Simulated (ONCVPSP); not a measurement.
# At, ONCV: configuration errors across variants

* Element: At (Z = 85)
* Generator: ONCVPSP 4.0.1
* Type: optimised norm-conserving Vanderbilt (ONCV)
* Functional: PBE
* Relativity: fully relativistic
* Frozen core: [Xe] 4f14
* Valence charge: 17
* Reference configuration: 5d10 6s2 6p3 (charge +2)
* Partial waves: 6s: rc 1.65 bohr, ncon 4, nbas 8, qcut 3.5 1/bohr, 3 projectors, debl 3.1 Ha; 6p: rc 1.85 bohr, ncon 3, nbas 6, qcut 4.6 1/bohr, 2 projectors, debl 3.6 Ha; 5d: rc 1.30 bohr, ncon 3, nbas 8, qcut 12 1/bohr, 3 projectors, debl 0.3 Ha
* Local potential: polynomial inside 1.15 bohr (lpopt 5, dvloc0 6 Ha)
* Core correction: none

Open shells are filled in proportion to 2j + 1.

In the d channel the program set the typed energies aside and used -2.090, 0.250, 0.550 Ha (j = l + 1/2; the other j can differ).

All-electron excitation energies from the reference (eV): (1) 5d10 6s2 6p5 -29.633; (2) 5d10 6s2 6p4 -18.935; (3) 5d10 6s2 6p2 27.894; (4) 5d9 6s2 6p5 16.468.

2 further variants failed, have other tests or too few solved ones, and are left out.

A true bound ghost makes a file unfit for plane-wave use even where its test errors are small: the radial tests pick states by their node count and pass the ghost by.

Errors AE − PS in meV (a dash: test not solved or not reliable):

```tsv
change	(1)	(2)	(3)	(4)	bound ghosts	GHOST(+) flags above zero
base	+7.7	+2.9	+2.6	-272	s	s, p1/2
all radii scaled by about 0.91 (s 1.50, p 1.68, d 1.18 bohr); local potential polynomial inside 1.04 bohr (lpopt 5, dvloc0 6 Ha)	+3.2	+2.5	-1.9	–	s, p3/2	s, p3/2, p1/2
all radii scaled by about 0.95 (s 1.58, p 1.76, d 1.24 bohr); local potential polynomial inside 1.10 bohr (lpopt 5, dvloc0 6 Ha)	+11	+4.1	+1.8	-255	s	s, p3/2, p1/2
all radii scaled by about 1.06 (s 1.76, p 1.96, d 1.38 bohr); local potential polynomial inside 1.22 bohr (lpopt 5, dvloc0 6 Ha)	+5.7	+2.1	+3.2	-280	none	s, p3/2, p1/2
all radii scaled by about 1.21 (s 2.00, p 2.24, d 1.58 bohr); local potential polynomial inside 1.40 bohr (lpopt 5, dvloc0 6 Ha)	+3.1	+1.0	+2.8	-264	none	s, p3/2, p1/2
all radii scaled by about 1.28 (s 2.10, p 2.36, d 1.66 bohr); local potential polynomial inside 1.46 bohr (lpopt 5, dvloc0 6 Ha)	+2.0	+0.6	+2.0	-234	d5/2	s, p3/2
all radii scaled by about 1.34 (s 2.20, p 2.48, d 1.74 bohr); local potential polynomial inside 1.54 bohr (lpopt 5, dvloc0 6 Ha)	+0.6	+0.1	+0.6	-217	none	s, p3/2, p1/2
```

(1) Give the same row for: all radii scaled by about 1.14 (s 1.88, p 2.10, d 1.48 bohr); local potential polynomial inside 1.30 bohr (lpopt 5, dvloc0 6 Ha).

Answers

(1) +4.3, +1.5, +3.4, -283; bound ghosts: none; GHOST(+) flags above zero: s, p3/2, p1/2.

Timing: 8 timed runs behind this took 12 to 16 s of wall time each (median 13 s), on one thread (processor not recorded).
